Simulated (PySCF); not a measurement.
# [Tb(OCH3)2]+ at several levels of theory

Computed with PySCF 2.14.0 (density fitting, no spin-orbit coupling) at the geometry relaxed with PBE0:

```xyz
11
[Tb(OCH3)2]+ (singlet in the valence; each metal's 4f electrons, 8 of them, lie in its core potential, out of spins and levels)
Tb    0.0000    0.0000   -0.4614
O     1.6149   -0.0083    0.6593
C     2.5789   -0.0091    1.6807
H     3.5703    0.2301    1.2654
H     2.3282    0.7381    2.4499
H     2.6289   -1.0000    2.1588
O    -1.6149    0.0083    0.6593
C    -2.5789    0.0091    1.6807
H    -3.5703   -0.2301    1.2654
H    -2.3282   -0.7381    2.4499
H    -2.6289    1.0000    2.1588
```

```
level                                                              basis    state  HOMO (eV)  gap (eV)  charge on Tb1 (e)  population of f-type functions on Tb1 (polarisation alone where 4f lies in the core)  dipole about the centre of mass (D)  largest force component (eV/Å)
 PBE0      Tb lcecp-1-SVP with ECP54, O def2-SVP, C def2-SVP, H def2-SVP  singlet     -12.03      5.33               1.41                                                                                  0.08                                 3.09                            0.01
 PBE0  Tb lcecp-1-TZVP with ECP54, O def2-TZVP, C def2-TZVP, H def2-TZVP  singlet     -12.04      5.35               1.68                                                                                  0.08                                 3.30                            0.35
```

In the lcecp rows the 4f levels are missing from HOMO and gap, and the state counts the valence alone.

Charges are Mulliken's, which hang on the basis. The relaxation used the grid (50, 194), these runs (75, 302) or, all-electron (x2c bases, spin-free X2C Hamiltonian), (99, 590).

Task: A further run in the first row's basis gives HOMO (eV) -11.24, gap (eV) 4.34, charge on Tb1 (e) 1.38, population of f-type functions on Tb1 (polarisation alone where 4f lies in the core) 0.08, dipole about the centre of mass (D) 2.95, largest force component (eV/Å) 0.39. Which level was it?
A. TPSSh
B. CAM-B3LYP

Result: A. The others give HOMO -13.40 eV (CAM-B3LYP).

In the first row's basis the gap widens with exact exchange: 4.3 to 5.3 eV for TPSSh, PBE0 (a fixed share); 7.4 eV for CAM-B3LYP (rising or full at long range).

A frequency check found unstable modes (2, the lowest at -38 cm⁻¹), so the relaxed geometry is a saddle point, or these are noise. An lcecp potential fixes the number of 4f electrons, so in runs with it no electron can move into or out of that shell.

Run times: 4 timed runs behind this (inputs of 11 atoms) needed 9.1 to 23 s of wall time each, on 2 threads of Arm Neoverse V1. The hosts were shared with other jobs.
